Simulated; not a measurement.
`C#C[BH][ZnH]` + `C[SiH3]` → `C[SiH2][BH][ZnH]` + `C#C`  (formal exchange of groups at a B–C bond)

Program: an electronic-structure code. Geometries: PBE0-D4/def2-TZVP. ΔE: electronic, gas phase. CCSD(T)/CBS is the MP2 limit (def2-TZVPP, def2-QZVPP) plus CCSD(T) − MP2 in def2-TZVPP, frozen cores. This one scheme is used for every species. Functionals use def2-TZVPP. B3LYP here is the variant with VWN-RPA as its local correlation; programs differ in this. Scalar relativity is left out up to krypton. One conformer a species, not always the lowest.

```
         level  ΔE (kJ/mol)
      B3LYP-D4         86.2
CCSD/CBS(def2)         73.7
```

Task: What does CCSD(T)/CBS give? (Best estimate.)

Result: The calculation gave: +74.8 kJ/mol. The listed levels differ from it by 11.4, -1.1 kJ/mol.

Largest T1 diagnostic among the species: 0.016.

The D4 term adds −4.0 kJ/mol with B3LYP and −2.4 kJ/mol with PBE0; it sums over pairs of atoms, weighted by their polarisabilities, and B3LYP, whose exchange is more repulsive, gets the larger term. In def2-TZVPP, CCSD(T) changes the Hartree–Fock value by −10.8 kJ/mol (the triples alone add +1.0 kJ/mol) and MP2 changes it by −4.1 kJ/mol.

CCSD(T)/CBS has its own doubt, a few kJ/mol, so smaller differences from it don't rank the levels.

Wall-clock times of runs on species here (4 to 11 atoms): PBE0-D4/def2-TZVPP single point (4 runs), 0.4 to 4 s each; PBE0-D4/def2-TZVP relaxation (4 runs), 2.4 to 51 s each. They ran on 2 to 4 threads of Arm Neoverse V1 or Arm Neoverse V2 (where recorded). Some hosts were shared with other jobs. The program was a development build.
